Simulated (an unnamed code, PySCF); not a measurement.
System: H2BSeO, net charge -1, singlet state. 
Coordinates optimised at B3LYP-D3(BJ)/def2-TZVP (unnamed code):
SMILES: O[B-][SeH]
```xyz
5

B     -0.8095     0.6365    -1.1167
O     -0.5334     1.9633    -0.8487
H      0.0506     2.1089    -0.0873
Se     0.2147    -0.6266     0.3296
H      0.9654     0.3063     1.2538
```
Charge -1, spin multiplicity 1.

Total electronic energies in hartree. Conventions: valence correlation only, UHF/UKS for unpaired electrons, spin-orbit terms neglected. The frozen core is the preceding noble-gas configuration, with the filled d and f shells of earlier blocks. Non-relativistic. CBS(X,Y): correlation extrapolated as X^-3; Hartree-Fock from the larger set. The bracket is a focal-point correction in the basis named.

```
level                                                                 program  energy (Eh)
-------------------------------------------------------------  --------------  -----------
HF/cc-pVQZ                                                            unnamed  -2500.64586
HF-D3(BJ)/def2-TZVPD                                            PySCF + dftd3            ?
SVWN5/def2-TZVPD                                                      unnamed  -2498.67486
BP86-D3(BJ)/def2-TZVPD                                          PySCF + dftd3  -2503.18563
PBE0-D4/def2-TZVP                                             unnamed + dftd4  -2502.49250
PBE0/def2-QZVPP                                                       unnamed            ?
CAM-B3LYP-D4/def2-TZVPD                                       unnamed + dftd4            ?
LC-wPBE-D4/def2-TZVPD                                         unnamed + dftd4  -2502.49696
B2GP-PLYP-D3(BJ)/def2-TZVPD                                   unnamed + dftd3  -2502.24143
RPA@PBE/cc-pVTZ                                                       unnamed  -2501.42150
RI-MP2/aug-cc-pVQZ                                                    unnamed  -2501.20453
SCS-MP2/aug-cc-pVDZ                                                   unnamed  -2500.95679
CCSD(T)/6-31G*                                                        unnamed  -2500.63177
CCSD(T)/cc-pVTZ                                                       unnamed  -2501.18769
RI-MP2/CBS(aug-cc-pVTZ,aug-cc-pVQZ)+[CCSD(T)-MP2]/aug-cc-pVTZ         unnamed   -2501.2806
```

### Question
What belongs in the gaps?

### Answer

- HF-D3(BJ)/def2-TZVPD, energy (Eh): -2500.62622
- PBE0/def2-QZVPP, energy (Eh): -2502.54967
- CAM-B3LYP-D4/def2-TZVPD, energy (Eh): -2502.98332
